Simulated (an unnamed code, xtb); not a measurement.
Relative energy of two structures of CAuSSe−

We compare X, a singlet given by its coordinates, with Y, a singlet given by its coordinates. Both are isolated ions in the gas phase, relaxed with PBE0-D3(BJ)/def2-SVPD.

X (Å):

```yaml
atoms:
  - { symbol: C, position_ang: [0.0000, 0.0000, -1.0535] }
  - { symbol: Au, position_ang: [0.0000, 0.0000, 0.8096] }
  - { symbol: S, position_ang: [0.0000, 0.0000, 3.0090] }
  - { symbol: Se, position_ang: [0.0000, 0.0000, -2.7652] }
```

Close contacts (Å): C1–Au2 1.86, C1–Se4 1.71, Au2–S3 2.20.

Y (Å):

```xyz
4

C    -1.2892    0.4848    0.5043
Au    2.2585    1.4338    1.9642
S    -2.1681   -0.8049    0.8399
Se   -0.0038    1.6186    0.5111
```

Close contacts (Å): C1–S3 1.60, C1–Se4 1.71, Au2–Se4 2.70.

Problem. Which of the two would you expect CCSD(T)/def2-SVPD + ΔMP2/def2-TZVPPD electronic energies to favour?

Solution. Structure X; the calculation gives E(Y) − E(X) = +37.1 kJ/mol.

How the difference moves with the method:

| level | geometry | E(Y) − E(X) (kJ/mol) | departure from the last row (kJ/mol) | job, with rough time for the two |
| --- | --- | --- | --- | --- |
| PBE0-D3(BJ)/def2-SVPD | PBE0-D3(BJ)/def2-SVPD | −4.0 | −41.0 | optimisation, 2.9 min |
| HF/def2-SVPD | PBE0-D3(BJ)/def2-SVPD | −39.6 | −76.6 | part of the CCSD(T) run |
| MP2/def2-SVPD | PBE0-D3(BJ)/def2-SVPD | +42.0 | +4.9 | part of the CCSD(T) run |
| CCSD(T)/def2-SVPD | PBE0-D3(BJ)/def2-SVPD | +20.7 | −16.3 | single point |
| CCSD(T)/def2-SVPD + ΔMP2/def2-TZVPPD | PBE0-D3(BJ)/def2-SVPD | +37.1 |  | single point, 4.6 min |

PBE0-D3(BJ)/def2-SVPD, HF/def2-SVPD put the two in the other order. The largest departure from CCSD(T)/def2-SVPD + ΔMP2/def2-TZVPPD is that of HF/def2-SVPD, 76.6 kJ/mol. Levels run at GFN2-xTB geometries aren't shown. The last row adds to CCSD(T) the change of the MP2 difference between the two basis sets, here +16.3 kJ/mol, a large step that makes the value less sure.

With harmonic frequencies from PBE0-D3(BJ)/def2-SVPD (ideal gas, rigid rotor, one conformer each, 298.15 K, 1 atm): on the last row, ΔE + ΔZPE = +36.4 kJ/mol. A mode under 50 cm⁻¹ makes harmonic enthalpies and free energies unreliable, so none is given.

The T1 diagnostic of structures X and Y is large, so the coupled-cluster value is less sure. The correlated steps freeze 15 core orbitals; the filled d shell of Se is correlated; the last core shell of Au is correlated, in a basis made for valence electrons. Atoms past krypton carry core potentials in the def2 sets and no spin–orbit term is included. Programs: unnamed code; the last row on 2 threads of AMD EPYC (Zen 3) on a shared host.

Run times: 12 timed runs behind this (inputs of 4 atoms) took 0.25 s to 3.4 min of wall time each (median 61 s), on 2 threads of AMD EPYC (Zen 3). The machines were shared, and the unnamed code was a development build.
